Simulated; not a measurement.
Q: All-electron calculation, scalar-relativistic Kohn-Sham, LDA (Slater exchange, VWN5 correlation), spin-unpolarised, spherical densities, finite nucleus; Fermi nuclear charge, rms radius of each element as measured or else 0.836 A^(1/3) + 0.57 fm. Program: a radial shooting solver on a logarithmic mesh with Libxc functionals. Response by self-consistent Sternheimer equations with the Hartree and adiabatic LDA kernel, the relativistic mass of each level held fixed and spin-orbit coupling left out. For heavy and open-shell atoms this level of theory can miss by tens of per cent. Estimate the static dipole polarisabilities of B+ ([He] 2s2) and Sg3+ ([Rn] 5f14 6d3) and the C6 coefficients of the three pairs.

A: alpha = 10.77 and 10.81 bohr^3; C6 = 29.13 (B+-B+), 40.67 (B+-Sg3+), 73.05 (Sg3+-Sg3+) hartree bohr^6.

Run times: of two timed runs behind this, the shorter took 0.11 s of wall time and the longer 1.2 s, on one thread (processor not recorded).
